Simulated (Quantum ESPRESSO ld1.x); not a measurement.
Values are calculated unless marked as measured or tabulated.
Species: Np24+. Configuration: [Xe] 4f14 5d1.

Level of theory: Dirac Kohn-Sham, LDA (Slater exchange, Perdew-Zunger correlation), spin-unpolarised, spherical densities, point nucleus; open shells are shared between the two j in proportion to 2j + 1 (ld1.x of Quantum ESPRESSO 7.5).

Energy parts (eV):
| part | energy |
|---|---|
| total | -779538 |
| kinetic | 963664 |
| electron-nucleus | -1979331 |
| Hartree | 248390 |
| exchange-correlation | -12261 |

Orbitals (lengths in bohr, moments of r in powers of bohr):
| orbital | occ. | eigenvalue (eV) | <r^4> | small-component weight |
|---|---|---|---|---|
| 1s1/2 | 2 | -119447 | 1.847e-07 | 1.31e-01 |
| 2s1/2 | 2 | -22882.9 | 0.00002492 | 3.09e-02 |
| 2p1/2 | 2 | -22094.4 | 0.00001422 | 3.10e-02 |
| 2p3/2 | 4 | -18055.6 | 0.00002734 | 2.61e-02 |
| 3s1/2 | 2 | -6228.79 | 0.0008846 | 1.06e-02 |
| 3p1/2 | 2 | -5871.34 | 0.0007487 | 1.06e-02 |
| 3p3/2 | 4 | -4936.45 | 0.001204 | 9.14e-03 |
| 3d3/2 | 4 | -4374.07 | 0.0007583 | 9.04e-03 |
| 3d5/2 | 6 | -4185.26 | 0.0008683 | 8.68e-03 |
| 4s1/2 | 2 | -2015.23 | 0.01758 | 3.91e-03 |
| 4p1/2 | 2 | -1853.67 | 0.01779 | 3.81e-03 |
| 4p3/2 | 4 | -1605.55 | 0.02718 | 3.25e-03 |
| 4d3/2 | 4 | -1349.14 | 0.02785 | 3.05e-03 |
| 4d5/2 | 6 | -1303.27 | 0.03122 | 2.92e-03 |
| 4f5/2 | 6 | -965.945 | 0.03055 | 2.59e-03 |
| 4f7/2 | 8 | -953.652 | 0.03220 | 2.54e-03 |
| 5s1/2 | 2 | -853.942 | 0.2540 | 1.43e-03 |
| 5p1/2 | 2 | -787.106 | 0.2857 | 1.35e-03 |
| 5p3/2 | 4 | -716.345 | 0.4020 | 1.19e-03 |
| 5d3/2 | 0.4 | -613.114 | 0.5126 | 1.06e-03 |
| 5d5/2 | 0.6 | -600.510 | 0.5571 | 1.03e-03 |

The highest occupied level is 5d5/2 at -600.51 eV. Summed over all electrons, <r^2> = 9.291 bohr^2, which gives a Langevin (diamagnetic) susceptibility term of -7.36 x 10^-6 cm^3/mol. The density falls to 0.001 e/bohr^3 at r = 1.60 bohr.

Run time: the run behind this took 0.79 s of wall time on one thread (processor not recorded).
